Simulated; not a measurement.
Isoelectronic series with 16 electrons, all held in the configuration [Ne] 3s2 3p4, which need not be the ground one along the series. Calculated with a radial shooting solver on a logarithmic mesh with Libxc functionals: Dirac Kohn-Sham, LDA (Slater exchange, Perdew-Wang correlation), spin-unpolarised, spherical densities, point nucleus; open shells are shared between the two j in proportion to 2j + 1. Total energies (hartree) and orbital eigenvalues (eV):

S: E (hartree) -397.83301; 3p3/2 -7.0778; 3p1/2 -7.1639
Cr8+: E (hartree) -1026.07748; 3p3/2 -199.0299; 3p1/2 -200.4468
Ge16+: E (hartree) -1964.02624; 3p3/2 -590.7245; 3p1/2 -597.2773
Zr24+: E (hartree) -3220.54550; 3p3/2 -1179.044; 3p1/2 -1198.724
Cd32+: E (hartree) -4808.58839; 3p3/2 -1965.287; 3p1/2 -2012.227
Ba40+: E (hartree) -6745.7164; 3p3/2 -2951.917; 3p1/2 -3048.856
Gd48+: E (hartree) -9055.3138; 3p3/2 -4142.236; 3p1/2 -4323.761
Hf56+: E (hartree) -11768.5099; 3p3/2 -5540.325; 3p1/2 -5857.334
Hg64+: E (hartree) -14927.2413; 3p3/2 -7151.046; 3p1/2 -7677.122
Ra72+: E (hartree) -18589.3430; 3p3/2 -8980.047; 3p1/2 -9821.025
Cm80+: E (hartree) -22837.5609; 3p3/2 -11033.75; 3p1/2 -12342.87
Rf88+: E (hartree) -27796.9404; 3p3/2 -13319.26; 3p1/2 -15322.96
Cn96+: E (hartree) -33672.7344; 3p3/2 -15844.06; 3p1/2 -18890.68

Cost: 13 timed runs behind this took 0.1 to 5.5 s of wall time each (median 0.1 s), on one thread of Arm Neoverse N1. The hosts were shared, so the times are rough.
